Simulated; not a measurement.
Bh+, configuration [Rn] 5f14 6d4 7s2.

Calculated with a radial shooting solver on a logarithmic mesh with Libxc functionals: scalar-relativistic Kohn-Sham, PBE, spin-unpolarised, spherical densities, finite nucleus; Fermi nuclear charge, rms radius 5.97 fm (estimated from 0.836 A^(1/3) + 0.57 fm); hard spherical wall at 15 bohr.

Energy parts (eV):
total: -1128714.43
kinetic: 1439551.07
electron-nucleus: -2958497.87
Hartree: 407235.76
exchange-correlation: -17003.39

Orbitals (lengths in bohr, moments of r in powers of bohr; <r^-3> diverges for s and p1/2; r(max) is where P^2 peaks):
\begin{tabular}{lrrrrr}
orbital & occ. & eigenvalue (eV) & <r^-3> & r(max) & <r> \\ \hline
1s & 2 & -169873.7 & - & 0.005940 & 0.01069 \\
2s & 2 & -33826.42 & - & 0.03748 & 0.04483 \\
2p & 6 & -26220.41 & 93240 & 0.03389 & 0.04412 \\
3s & 2 & -8949.533 & - & 0.1077 & 0.1165 \\
3p & 6 & -6904.824 & 24050 & 0.1147 & 0.1247 \\
3d & 10 & -5537.992 & 2257 & 0.09467 & 0.1146 \\
4s & 2 & -2490.044 & - & 0.2386 & 0.2489 \\
4p & 6 & -1826.907 & 6832 & 0.2632 & 0.2757 \\
4d & 10 & -1306.089 & 600.5 & 0.2657 & 0.2847 \\
4f & 14 & -804.0602 & 140.4 & 0.2251 & 0.2720 \\
5s & 2 & -617.4504 & - & 0.4790 & 0.4966 \\
5p & 6 & -400.1593 & 1872 & 0.5431 & 0.5696 \\
5d & 10 & -215.2626 & 142.0 & 0.6002 & 0.6490 \\
6s & 2 & -107.0987 & - & 0.9748 & 1.051 \\
6p & 6 & -53.2055 & 324.1 & 1.187 & 1.326 \\
5f & 14 & -45.8436 & 21.55 & 0.6858 & 0.8294 \\
7s & 2 & -14.9571 & - & 2.358 & 2.692 \\
6d & 4 & -13.0014 & 11.86 & 1.632 & 2.049 \\
7p & 0 & -7.0423 & 28.82 & 3.315 & 3.879 \\
\end{tabular}

The highest occupied level is 6d at -13.001 eV. Summed over all electrons, <r^2> = 72.10 bohr^2, which gives a Langevin (diamagnetic) susceptibility term of -57.1 x 10^-6 cm^3/mol. The density falls to 0.001 e/bohr^3 at r = 4.38 bohr. The electron density at the nucleus is 2.567e+07 e/bohr^3 (large components only). The pressure on the wall is 2.10e-08 GPa.

Timing: the run behind this needed 0.19 s (wall time) on one thread (processor not recorded).
